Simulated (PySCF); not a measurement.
## `[H]/N=C/C1=C[Si@H](OC)O1`: 4 charge schemes on one density

Species: C₄H₇NO₂Si.
Numbering: `[H]/[N:7]=[CH:6]/[C:5]1=[CH:4][Si@H:3]([O:2][CH3:1])[O:8]1` (hydrogens: H9, H10, H11 on C1; H12 on Si3; H13 on C4; H14 on C6; H15 on N7)

Geometry (GFN2-xTB, Å), atoms numbered from 1 in this order:
```xyz
15
C4H7NO2Si angstrom
C     -3.267    0.167    0.054
O     -1.948    0.352    0.475
Si    -0.687   -0.611    0.231
C      0.677   -0.256   -1.027
C      1.423    0.048    0.050
C      2.801    0.418    0.252
N      3.592    0.520   -0.729
O      0.591   -0.048    1.162
H     -3.600   -0.853    0.254
H     -3.893    0.869    0.604
H     -3.356    0.361   -1.017
H     -0.935   -2.022    0.476
H      0.992   -0.315   -2.048
H      3.064    0.590    1.304
H      4.543    0.788   -0.487
```

Density: PBE0/pcSseg-1 (PySCF); schemes: Mulliken, IAO, Hirshfeld and ESP-fitted. Isolated species at its GFN2-xTB geometry (one conformer only).

**Question.** At which atom do the 4 schemes differ most?

**Answer.** At Si3: from +0.470 (Hirshfeld) to +1.344 e (IAO), 0.874 e apart.

**Question.** For which atoms does the sign change between the 4 schemes (beyond +0.03 e in one, beyond −0.03 e in another)?

**Answer.** For none.

**Question.** Tabulate the Mulliken, IAO, Hirshfeld and ESP-fitted charges.

**Answer.** In e:

```
atom                    environment  Mulliken     IAO  Hirshfeld  ESP-fitted
  C1                 methoxy carbon    -0.010  -0.198     -0.025      -0.193
  O2             silyl ether oxygen    -0.603  -0.614     -0.212      -0.362
 Si3           oxygen-bound silicon    +1.051  +1.344     +0.470      +1.032
  C4               alkene CH carbon    -0.416  -0.530     -0.188      -0.699
  C5  vinylic carbon bearing oxygen    +0.225  +0.204     +0.069      +0.322
  C6                   imine carbon    +0.070  +0.025     +0.047      +0.320
  N7                 imine nitrogen    -0.314  -0.411     -0.208      -0.666
  O8             silyl ether oxygen    -0.581  -0.655     -0.247      -0.567
  H9                methyl hydrogen    +0.099  +0.131     +0.045      +0.096
 H10                methyl hydrogen    +0.128  +0.161     +0.056      +0.135
 H11                methyl hydrogen    +0.111  +0.140     +0.048      +0.114
 H12                  Si–H hydrogen    -0.124  -0.158     -0.071      -0.163
 H13               vinylic hydrogen    +0.086  +0.174     +0.045      +0.239
 H14       hydrogen on a C=N carbon    +0.101  +0.129     +0.051      +0.041
 H15                   N–H hydrogen    +0.179  +0.259     +0.119      +0.352
```

Mean size of the charges over all atoms: ESP-fitted 0.353 e, IAO 0.342 e, Mulliken 0.273 e, Hirshfeld 0.127 e. Each set sums to the total charge, 0, to within 0.001 e. The ESP scheme is a least-squares fit of atom-centred charges to the potential on four shells outside the van der Waals surface, with the total charge fixed.

**Question.** How closely do the schemes follow one another over all atoms?

**Answer.** Correlation coefficient and root-mean-square difference: IAO with Hirshfeld 0.99, 0.303 e; Mulliken with IAO 0.99, 0.107 e; Mulliken with Hirshfeld 0.99, 0.218 e; Hirshfeld with ESP-fitted 0.96, 0.282 e; IAO with ESP-fitted 0.94, 0.161 e; Mulliken with ESP-fitted 0.93, 0.169 e.

**Question.** How many electrons does the Hirshfeld scheme count on C5?

**Answer.** Z − q = 6 − (+0.069) ≈ 5.932.

The PBE0/pcSseg-1 NMR shielding run behind this (15 atoms in its input) needed 50 s on one thread of Arm Neoverse N1, with a peak memory of 0.8 GiB. The host was shared with other jobs, which can slow a run.
